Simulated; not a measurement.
Reactions of `[F][Ga]([F])[I]`.

Isolated molecules relaxed with PBE0-D4/def2-TZVP; ΔE leaves out vibrations. CBS: MP2 limit from def2 TZ/QZ plus the TZ coupled-cluster correction, frozen cores. This one scheme is used for every species. Functionals use def2-TZVPP. Elements past krypton have def2 core potentials. For Ga, Ge, I, Sn outer-core shells are correlated without core-valence functions, which leaves a few kJ/mol of doubt a bond. Scalar relativity is left out up to krypton. One conformer a species, not always the lowest.

```
                                                                                         reaction  CCSD/CBS(def2) (kcal/mol)  MP2/CBS(def2) (kcal/mol)  ωB97X-V (kcal/mol)
                    `[F][Ga]([F])[I]` + `C=[CH][AlH][OH]` → `C=[CH][Ga]([F])[F]` + `[OH][AlH][I]`                      -10.9                     -11.6                -9.6
                           `[F][Ga]([F])[I]` + `FC1C=CC1(F)F` → `[F][GaH][I]` + `FC1=CC(F)(F)C1F`                       35.1                      36.9                32.3
                      `[F][Ga]([F])[I]` + `C=C([SiH3])CC` → `[CH3][Ga]([F])[I]` + `C=C([SiH3])CF`                       24.8                      26.8                24.6
                                       `[F][Ga]([F])[I]` + `CC(O)CO` → `[F][GaH][I]` + `OCC(O)CF`                       37.6                      40.4                35.9
                                                      `[F][Ga]([F])[I]` + H₂ → `[F][GaH][F]` + HI                       21.9                      25.4                21.2
                                            `[F][Ga]([F])[I]` + CH₃NH₂ → `C[NH][Ga]([F])[F]` + HI                       18.6                      19.4                18.9
                      `[F][Ga]([F])[I]` + `[CH3][SnH2][F]` → `[CH3][Ga]([F])[F]` + `[F][SnH2][I]`                       -3.8                      -4.1                -2.6
                                               `[F][Ga]([F])[I]` + NH₃ → `[NH2][Ga]([F])[F]` + HI                       19.0                      20.2                19.0
                                              `[F][Ga]([F])[I]` + CH₃SH → `C[S][Ga]([F])[F]` + HI                        8.7                       9.1                 8.5
`[F][Ga]([F])[I]` + `[CH3][Ge]([CH3])([F])[Cl]` → `[CH3][Ga]([F])[I]` + `[CH3][Ge]([F])([F])[Cl]`                       -0.6                      -0.5                -0.1
```

Task: Give the CCSD(T)/CBS values in the same order. (Best estimate.)

Result: the program gave: -10.9, 34.9, 24.8, 37.8, 22.7, 18.5, -3.7, 19.2, 8.3, -0.7 kcal/mol.

Largest T1 diagnostic: 0.015, for `[F][GaH][F]`.

Wall-clock times of runs on species here (2 to 15 atoms): PBE0-D4/def2-TZVPP single point (26 runs), 0.05 to 12 s each on 2 to 8 threads, plus one NVIDIA H100 GPU for one of the runs; wB97X-V/def2-TZVPP single point (26 runs), 0.15 to 27 s each on 2 to 8 threads, plus one NVIDIA H100 GPU for one of the runs; PBE0-D4/def2-TZVP relaxation (26 runs), 0.15 to 96 s each on 2 to 8 threads, plus one NVIDIA H100 GPU for 2 of the runs; CCSD(T)/def2-TZVPP single point (26 runs), 0.1 s to 6 min each on 2 to 8 threads, plus one NVIDIA H100 GPU for 2 of the runs; PBE0-D4/def2-TZVP vibrational analysis (23 runs), 0.15 s to 6.6 min each on 2 to 8 threads. They ran on various AMD EPYC, Arm Neoverse and Intel Xeon processors (where recorded). Some hosts and some GPUs were shared, and the program was a development build.
